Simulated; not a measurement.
Reactions of `C[O][In]([CH3])[F]`.

Program: an electronic-structure code. Geometries: PBE0-D4/def2-TZVP. ΔE: electronic, gas phase. CBS: MP2 limit from def2 TZ/QZ plus the TZ coupled-cluster correction, frozen cores. This one scheme is used for every species. Functionals use def2-TZVPP. Triplets are unrestricted, without spin–orbit coupling. def2 core potentials past Kr. For I, In, Se, Te, Ti outer-core shells are correlated without core-valence functions, which leaves a few kJ/mol of doubt a bond. Scalar relativity is left out up to krypton. One conformer a species, not always the lowest.

| reaction | CCSD(T)/CBS(def2) (eV) |
| --- | --- |
| `C[O][In]([CH3])[F]` → `[CH2]` (triplet) + `[CH3][In]([OH])[F]` | ? |
| `C[O][In]([CH3])[F]` + NH₃ → `C[O][In]([NH2])[F]` + CH₄ | -0.12 |
| `C[O][In]([CH3])[F]` + `COC(F)[TeH]` → `[CH3][In]([F])[TeH]` + `COC(F)OC` | -1.33 |
| `C[O][In]([CH3])[F]` + `[OH][Ti]([F])([F])[SeH]` → `[CH3][In]([OH])[F]` + `C[O][Ti]([F])([F])[SeH]` | ? |
| `C[O][In]([CH3])[F]` + CH₃OH → `C[O][In]([CH3])[O]C` + H–F | 0.44 |
| `C[O][In]([CH3])[F]` + HI → `[CH3][In]([F])[I]` + CH₃OH | -1.24 |
| `C[O][In]([CH3])[F]` + H₂O → `[CH3][In]([OH])[F]` + CH₃OH | 0.06 |
| `C[O][In]([CH3])[F]` + `[SiH3]S[SiH2]S` → `C[O][In]([F])[SH]` + `C[SiH2]S[SiH3]` | -0.29 |

Question: Fill in the missing values. (Estimate.)

Answer: Computed: `C[O][In]([CH3])[F]` → `[CH2]` (triplet) + `[CH3][In]([OH])[F]`: +3.94 eV; `C[O][In]([CH3])[F]` + `[OH][Ti]([F])([F])[SeH]` → `[CH3][In]([OH])[F]` + `C[O][Ti]([F])([F])[SeH]`: -0.21 eV.

Largest T1 diagnostic: 0.023, for `[OH][Ti]([F])([F])[SeH]`.

Wall-clock times of runs on species here (2 to 15 atoms): PBE0-D4/def2-TZVPP single point (20 runs), 0.15 to 6 s each on 2 to 4 threads, plus one NVIDIA H100 GPU for 3 of the runs; PBE0-D4/def2-TZVP vibrational analysis (16 runs), 0.8 s to 5.5 min each on 2 to 4 threads, plus one NVIDIA H100 GPU for 2 of the runs. They ran on various AMD EPYC, Arm Neoverse and Intel Xeon processors (where recorded). Some hosts and some GPUs were shared, and the program was a development build.
